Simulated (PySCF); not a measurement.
Compound: C₃H₇FGeO.
SMILES: `O=C[C@@H](F)[CH2][GeH3]`

Torsions of this conformer, `[O:1]=[CH:2][C@@H:3]([F:4])[CH2:5][GeH3:6]`: O1–C2–C3–F4 -169°, C2–C3–C5–Ge6 52°.

The closed-shell ground state was solved at several levels (PySCF, density fitting, gas phase). Geometry: GFN2-xTB, one conformer, isolated molecule. Relativistic effects, spin–orbit coupling among them, are left out although an element past zinc is present.

| level | basis functions | HOMO (eV) | LUMO (eV) | gap (eV) | dipole (D) |
| --- | --- | --- | --- | --- | --- |
| PBE0/pcSseg-1 | 161 | -7.93 | -1.49 | 6.44 | 1.03 |
| B3LYP/pcJ-1 (pcSseg-1 on Ge) | 246 | -7.71 | -1.76 | 5.95 | 1.05 |

Q: What might CAM-B3LYP/def2-SVPD (200 basis functions) give for the same quantities?

A: HOMO -9.41 eV, LUMO -0.42 eV, gap 8.99 eV, dipole 0.98 D.

Q: Over all these levels, which gives the widest orbital gap and which the narrowest?

A: CAM-B3LYP/def2-SVPD (range-separated hybrid) has the widest, 8.99 eV, and B3LYP/pcJ-1 (pcSseg-1 on Ge) (global hybrid, 20 % exact exchange) the narrowest, 5.95 eV. Functional and basis both differ between the two, so the spread mixes both effects.

Q: How far do the dipole and the HOMO energy spread over the levels?

A: The dipole runs from 0.98 to 1.05 D (mean 1.02 D) and the HOMO from -9.41 to -7.71 eV.

Timing: 3 timed runs behind this (inputs of 13 atoms) took 30 to 96 s of wall time each, on one thread of Arm Neoverse N1 or Arm Neoverse V1. Among them: PBE0/pcSseg-1 NMR shielding, 30 s; TDDFT CAM-B3LYP/def2-SVPD, 58 s. This isn't a like-for-like benchmark. The hosts were shared with other jobs, which can slow a run.
